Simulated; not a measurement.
`C[SiH](C)I` + HCl → `C[SiH](Cl)I` + CH₄  (ligand exchange at the Si–C bond)

Gas-phase electronic energies from the program, PBE0-D4/def2-TZVP geometries. CCSD(T)/CBS is the MP2 limit (def2-TZVPP, def2-QZVPP) plus CCSD(T) − MP2 in def2-TZVPP, frozen cores. This one scheme is used for every species. Functionals use def2-TZVPP. HSE06 is defined as in plane-wave codes. Elements past krypton have def2 core potentials. For I outer-core shells are correlated without core-valence functions, which leaves a few kJ/mol of doubt a bond.

```
          level  ΔE (eV)
      revPBE-D4    -1.02
         B97M-V    -1.09
        PBE0-D4    -1.02
       HSE06-D4    -1.03
    HF/def2-SVP    -1.06
  HF/def2-TZVPP    -1.09
CCSD/def2-TZVPP    -0.98
 MP2/def2-QZVPP    -1.06
```

(1) What does CCSD(T)/CBS give? (Estimate.)

(2) What do rigid-rotor, harmonic-oscillator terms from PBE0-D4/def2-TZVP frequencies (298.15 K, 1 bar) make of the CCSD(T)/CBS value? (An estimate is asked.)

Largest T1 diagnostic among the species: 0.008.

## Answers

(1) The calculation gave: -1.02 eV. The listed levels differ from it by 0.00, -0.07, 0.00, -0.01, -0.04, -0.07, 0.04, -0.04 eV.

(2) Computed: ΔZPE = +0.08 eV, ΔH = -0.95 eV, ΔS = -6 J/(mol·K), ΔG = -0.93 eV.

At CCSD(T), def2-SVP lies +0.05 eV from the extrapolated value and def2-TZVPP +0.04 eV. Leaving LDA and LC-ωPBE aside and taking each functional with its dispersion term where it has one, the values spread over 0.06 eV, from B97M-V to revPBE-D4. LDA lies +0.06 eV from PBE without D4.

CCSD(T)/CBS has its own doubt, a few kJ/mol and more with outer-core shells, so smaller differences from it don't rank the levels.

Wall times of runs on species here (2 to 11 atoms): revPBE-D4/def2-TZVPP single point (4 runs), 0.2 to 2.3 s each; CCSD(T)/def2-SVP single point (4 runs), 0.1 to 7 s each; PBE0-D4/def2-TZVP relaxation (4 runs), 0.65 to 21 s each; CCSD(T)/def2-TZVPP single point (4 runs), 0.25 s to 3.8 min each. They ran on 2 to 4 threads of Arm Neoverse V2 (where recorded). Some hosts were shared, and the program was a development build.
